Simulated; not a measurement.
```yaml
crystal:
  periodic: [false, false, false]
  atoms:
    - {symbol: O, position_ang: [0.725679, 0.550863, -1.320143]}
    - {symbol: C, position_ang: [0.163553, 0.142348, -0.212969]}
    - {symbol: N, position_ang: [-0.597438, -0.876246, 0.063906]}
    - {symbol: B, position_ang: [-0.288566, -0.005952, 1.150646]}
    - {symbol: H, position_ang: [0.489615, -0.068495, -2.030147]}
    - {symbol: H, position_ang: [-0.450643, 0.193482, 2.302407]}
basis:
  gaussian: {orbitals: LANL2DZ}
magnetization: {spin_polarized: true, initial_magnetization: 2}
hamiltonian: {xc: {name: SPW92}}
```

```sh
$ dft run in.yaml --threads 2 --pin off --events-out ev --progress --plain --max-ram 4352MiB
```

**Question.** How does the program answer? (Best estimate.)

**Answer.** The program gave: The input was rejected before any iteration.
```
Error: <dir> can't be read: No such file or directory (os error 2)
```
